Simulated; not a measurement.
Q: Valence configurations of Hs+ (all share [Rn]). Calculated with a radial shooting solver on a logarithmic mesh with Libxc functionals: scalar-relativistic Kohn-Sham, r2SCAN, spin-polarised, spherical densities, finite nucleus; open shells are filled with parallel spins first (spin-orbit coupling, left out, can overturn this in heavy ions); meta-GGA in the generalised Kohn-Sham scheme; Fermi nuclear charge, rms radius 5.97 fm (estimated from 0.836 A^(1/3) + 0.57 fm). Order these by energy: 5f12 6d5 7s2 7p2; 5f14 6d5 7s2; 5f13 6d6 7s2; 5f14 6d6 7s1; 5f14 6d5.5 7s1.5; 5f14 6d5 7s1 7p1; 5f13 6d5 7s2 7p1; 5f13.5 6d4.5 7s2 7p1; 5f13.5 6d5 7s2 7p0.5; 5f12 6d7 7s2.

A: From the lowest, in eV above it: 5f14 6d5 7s2 0.000; 5f14 6d5.5 7s1.5 1.142; 5f14 6d6 7s1 2.071; 5f14 6d5 7s1 7p1 5.719; 5f13.5 6d5 7s2 7p0.5 23.967; 5f13.5 6d4.5 7s2 7p1 29.007; 5f13 6d6 7s2 43.443; 5f13 6d5 7s2 7p1 49.867; 5f12 6d7 7s2 90.803; 5f12 6d5 7s2 7p2 107.63. NIST lists [Rn] 5f14 6d5 7s2 as the ground configuration; this level of theory agrees among the configurations tried. The energies are those of spherical high-spin densities, not of single terms.

Run times: 10 timed runs behind this took 0.38 to 0.45 s of wall time each (median 0.41 s), on one thread (processor not recorded).
